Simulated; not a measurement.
## MP2, SCS-MP2 and SOS-MP2 from spin components

System: the methoxycarbonyl anion CH3O–C(=O)⁻ (C2H3O2, charge -1, an isomer of acetate), singlet, at a GFN2-xTB geometry (a gas-phase anion, which may not be bound at this level). Level: frozen-core MP2/6-311G** in the program. Sums are taken with unrounded values, so a last digit can differ.

The input:
Input:
```yaml
crystal:
  periodic: [false, false, false]
  atoms:
    - {symbol: C, position_ang: [-1.15412904, -0.13368505, -0.00475851]}
    - {symbol: O, position_ang: [-0.72670803, -1.11946687, 0.60148897]}
    - {symbol: O, position_ang: [0.00963198, 0.80173294, -0.46742437]}
    - {symbol: C, position_ang: [1.28691312, 0.41218812, -0.14832584]}
    - {symbol: H, position_ang: [1.79443639, 1.15884469, 0.49102832]}
    - {symbol: H, position_ang: [1.24026991, -0.54555805, 0.40753573]}
    - {symbol: H, position_ang: [1.90519756, 0.25756633, -1.05257476]}
basis:
  gaussian:
    orbitals: 6-311G__.json
total_charge: -1
magnetization: {spin_polarized: false}
correlation: {method: mp2}
```
The basis file holds 6-311G** in the JSON format of the Basis Set Exchange.

It gave an SCF energy of -227.199175 Eh, a same-spin correlation energy of -0.178008 Eh and an opposite-spin one of -0.507172 Eh.

Task: Work out the MP2, SCS-MP2 (6/5 and 1/3) and SOS-MP2 (1.3 and 0) correlation and total energies.

Result: MP2: -0.507172 + (-0.178008) = -0.685181 Eh, total -227.884356 Eh, as the program printed. SCS-MP2: 1.2 × (-0.507172) + (-0.178008)/3 = -0.667943 Eh, total -227.867118 Eh. SOS-MP2: 1.3 × (-0.507172) = -0.659324 Eh, total -227.858500 Eh. Opposite spins carry 74 % of the MP2 correlation; same-spin pairs are already kept apart by exchange.
